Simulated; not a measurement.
Reactions of `COBCl`.

Program: an electronic-structure code. Geometries: PBE0-D4/def2-TZVP. ΔE: electronic, gas phase. CCSD(T)/CBS is the MP2 limit (def2-TZVPP, def2-QZVPP) plus CCSD(T) − MP2 in def2-TZVPP, frozen cores. This one scheme is used for every species, atoms too. Functionals use def2-TZVPP. B3LYP here is the variant with VWN-RPA as its local correlation; programs differ in this. No spin–orbit coupling; open shells (•) take unrestricted orbitals. Spin–orbit coupling would lower the free atoms: a little for Cl. For Ge outer-core shells are correlated without core-valence functions, so the limit isn't a true one: a few kJ/mol of doubt a bond, and 10 to 20 or more in all where bonds break to atoms. Scalar relativity is left out up to krypton. One conformer a species, not always the lowest.

```json
{"reaction": "`COBCl` + H₂O → `OBCl` + CH₃OH", "CCSD(T)/CBS(def2) (kJ/mol)": "5"}
{"reaction": "`COBCl` + ethanol → `CCOBCl` + CH₃OH", "CCSD(T)/CBS(def2) (kJ/mol)": "?"}
{"reaction": "`COBCl` + `[NH2][GeH]([OH])[F]` → `[CH3][Ge]([NH2])([OH])[F]` + `OBCl`", "CCSD(T)/CBS(def2) (kJ/mol)": "-101"}
{"reaction": "`COBCl` + Cl• → `CO[B]Cl`• + HCl", "CCSD(T)/CBS(def2) (kJ/mol)": "15"}
{"reaction": "`COBCl` + CH₃NH₂ → `NCBCl` + CH₃OH", "CCSD(T)/CBS(def2) (kJ/mol)": "?"}
{"reaction": "`COBCl` + `C#CN` → `C#CNC` + `OBCl`", "CCSD(T)/CBS(def2) (kJ/mol)": "-26"}
{"reaction": "`COBCl` + `C=CCl` → `C=C(Cl)BOC` + HCl", "CCSD(T)/CBS(def2) (kJ/mol)": "64"}
```

(1) Fill in the missing values. (Estimate.)

Largest T1 diagnostic: 0.014, for `CO[B]Cl`•.

## Answers

(1) Computed: `COBCl` + ethanol → `CCOBCl` + CH₃OH: -2.0 kJ/mol; `COBCl` + CH₃NH₂ → `NCBCl` + CH₃OH: +138.4 kJ/mol.

Wall-clock times of runs on species here (2 to 12 atoms): PBE0-D4/def2-TZVPP single point (16 runs), 0.2 to 10 s each; PBE0-D4/def2-TZVP vibrational analysis (14 runs), 0.8 s to 2.6 min each. They ran on 2 to 4 threads of various Arm Neoverse and Intel Xeon processors (where recorded). Some hosts were shared, so the times are rough. The program was a development build.
